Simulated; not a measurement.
Program: an electronic-structure code. Geometries: PBE0-D4/def2-TZVP. ΔE: electronic, gas phase. CCSD(T)/CBS is the MP2 limit (def2-TZVPP, def2-QZVPP) plus CCSD(T) − MP2 in def2-TZVPP, frozen cores. This one scheme is used for every species. Functionals use def2-TZVPP. HSE06 is defined as in plane-wave codes. For Ge outer-core shells are correlated without core-valence functions, which leaves a few kJ/mol of doubt a bond. Scalar relativity is left out up to krypton. One conformer a species, not always the lowest.

Consider the substitution at a C–Si bond: `C#C[SiH3]` + `[OH][GeH2][SiH3]` → `C#C[O][GeH2][SiH3]` + SiH₄.

CCSD(T)/CBS gives +26.8 kcal/mol.

(1) Another level gave +22.8 kcal/mol. Which?
A. RPA@PBE/def2-TZVPP
B. HSE06/def2-TZVPP
C. revPBE-D4/def2-TZVPP
D. MP2/def2-TZVPP

Largest T1 diagnostic among the species: 0.013.

Results:

(1) B. HSE06 22.8, revPBE-D4 21.1, MP2/def2-TZVPP 26.5, RPA@PBE/def2-TZVPP 24.6 kcal/mol.

The D4 term adds −1.4 kcal/mol with B3LYP and −0.8 kcal/mol with PBE0; it sums over pairs of atoms, weighted by their polarisabilities, and B3LYP, whose exchange is more repulsive, gets the larger term. At CCSD(T), def2-SVP lies −6.7 kcal/mol from the extrapolated value and def2-TZVPP −1.1 kcal/mol.

B3LYP here is the variant with VWN-RPA as its local correlation; programs differ in this.

CCSD(T)/CBS has its own doubt, a few kJ/mol and more with outer-core shells, so smaller differences from it don't rank the levels.

Wall-clock times of runs on species here (5 to 11 atoms): revPBE-D4/def2-TZVPP single point (4 runs), 0.75 to 3 s each on 2 to 4 threads; CCSD(T)/def2-SVP single point (4 runs), 0.15 to 13 s each on 2 to 4 threads; CCSD(T)/def2-QZVPP single point, 12 s on 2 threads; PBE0-D4/def2-TZVP vibrational analysis (4 runs), 9 s to 4 min each on 2 to 4 threads. The processor wasn't recorded. The program was a development build.
